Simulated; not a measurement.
Intended: FGa (SMILES [F][Ga]), singlet, geometry from GFN2-xTB (such geometries of metal compounds can be far from the true shape), SVWN5/6-31G*.

Here is a job for the program.
Input:
```yaml
crystal:
  periodic: [true, true, true]
  atoms:
    - {symbol: Ga, position_ang: [-0.00000000, -0.00000000, -0.40479707]}
    - {symbol: F, position_ang: [0.00000000, 0.00000000, 1.39430103]}
basis:
  gaussian:
    orbitals: 6-31G*
hamiltonian:
  xc: {name: SVWN5}
```

It wrote (shortened):

```
Error: YAML parse error: error: line 2 column 3: crystal: missing field `lattice` (a structure is typed as `lattice` and `atoms`, a molecule's as `atoms` in Å alone, or read from a run's directory, `checkpoint`)
 --> <input>:2:3
  |
1 | crystal:
2 |   periodic: [true, true, true]
  |   ^ crystal: missing field `lattice` (a structure is typed as `lattice` and `atoms`, a molecule's as `atoms` in Å alone, or read from a run's directory, `checkpoint`)
3 |   atoms:
4 |     - {symbol: Ga, position_ang: [-0.00000000, -0.00000000, -0.4047…
  |
```

Q: Why isn't this the intended calculation, and what should change?

A: periodic was left true beside a Gaussian basis. The program stops before any SCF cycle: `Error: YAML parse error: error: line 2 column 3: crystal: missing field 'lattice' (a structure is typed as 'lattice' and 'atoms', a molecule's as 'atoms' in Å alone, or read from a run's directory, 'checkpoint')`. Mend: periodic: [false, false, false].
```diff
 crystal:
-  periodic: [true, true, true]
+  periodic: [false, false, false]
   atoms:
```
The mended run converges to -2020.82825 Eh.
